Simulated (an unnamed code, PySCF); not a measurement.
3-methylideneoxolane (C₅H₈O), SMILES C1COCC1=C. Atoms are numbered in the order given.

```xyz
14

C      2.1325    -0.4055    -0.0243
C      0.8193    -0.1837    -0.0669
C     -0.2914    -1.1847     0.1156
C     -1.4591    -0.2724     0.4800
O     -1.2448     0.8957    -0.2747
C      0.1384     1.1535    -0.2782
H      2.8527     0.4051    -0.1683
H      2.5364    -1.4055     0.1538
H     -0.0648    -1.9523     0.8693
H     -0.4981    -1.6934    -0.8418
H     -2.4474    -0.6769     0.2189
H     -1.4525    -0.0521     1.5679
H      0.4183     1.8562     0.5336
H      0.4073     1.6266    -1.2365
```

The structure is a stationary point at PBE0-D3(BJ)/def2-SVP. One conformer was computed; it need not be the lowest.

Two levels are set side by side: PBE-D3(BJ)/def2-SVP (unnamed code) and PBE0-D3(BJ)/def2-SVP (unnamed code). Each level has its own optimised geometry; the coordinates shown are those of the second. Frequencies come from the Hessian of PySCF at each geometry. Differences are taken from unrounded values.

```tsv
quantity	PBE0-D3(BJ)	PBE-D3(BJ)	PBE-D3(BJ) minus PBE0-D3(BJ)
mean bond length (Å)	1.250	1.260	0.010
bond C1–C2 (Å)	1.332	1.343	0.011
bond C2–C3 (Å)	1.506	1.515	0.009
bond C2–C6 (Å)	1.515	1.524	0.009
bond C3–C4 (Å)	1.526	1.536	0.010
bond C4–O5 (Å)	1.407	1.422	0.015
bond O5–C6 (Å)	1.407	1.422	0.015
bond C1–H7 (Å)	1.094	1.102	0.008
bond C1–H8 (Å)	1.093	1.101	0.008
bond C3–H9 (Å)	1.099	1.108	0.008
bond C3–H10 (Å)	1.104	1.112	0.009
bond C4–H11 (Å)	1.099	1.108	0.009
bond C4–H12 (Å)	1.110	1.120	0.010
bond C6–H13 (Å)	1.110	1.120	0.010
bond C6–H14 (Å)	1.102	1.111	0.009
highest harmonic wavenumber (cm⁻¹)	3260	3166	-93
mean harmonic wavenumber (cm⁻¹)	1481	1428	-54
zero-point energy (kcal/mol)	76.24	73.47	-2.77
```

Exact exchange shortens and stiffens bonds; PBE has none. Differences between two approximate levels are no errors against the true value.
